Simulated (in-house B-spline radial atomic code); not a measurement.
**Es XLIX (Es48+): [Kr] 4d10 (4f5/2)5**

All numbers are computed (Dirac-Hartree-Fock, average of the jj configuration; Fermi nucleus of rms radius 5.85048 fm) with an all-electron radial atomic-structure program (B-spline basis), not measured.

Z_r = [3n² - l(l+1)]/(2<r>); Z_e = n√(-2ε); the last column is Slater's effective charge. Values are occupation-weighted means over j. An effective charge above Z reflects the relativistic contraction of the inner shells.

```tsv
shell	electrons	ε (eV)	<r> (bohr)	Z_r	Z_e	Slater
1s	2	-141650	0.0122	122.94	102.04	98.70
2s	2	-29178	0.05029	119.31	92.62	94.85
2p	6	-24555	0.04776	104.69	84.97	94.85
3s	2	-9197.7	0.1308	103.24	78.00	87.75
3p	6	-7893	0.1353	92.41	72.26	87.75
3d	10	-6658.1	0.1251	83.93	66.36	77.85
4s	2	-3877.8	0.2731	87.89	67.53	71.25
4p	6	-3415.3	0.2897	79.41	63.37	71.25
4d	10	-2932.8	0.2949	71.22	58.73	59.85
4f	5	-2552.9	0.2717	66.26	54.79	51.60
```

The least bound orbital is 4f5/2 at -2553 eV, while the most diffuse is 4p3/2 (<r> = 0.3 bohr against 0.2717 bohr): energy order and size order differ.

For the 1s electron the small component carries 15.1 % of the norm, the zero-frequency Breit interaction raises the level by 661.7 eV, self-energy by 475.5 eV, and vacuum polarisation lowers it by 132.9 eV.

Time and hardware: the run behind this took 0.7 s on one thread (processor not recorded).
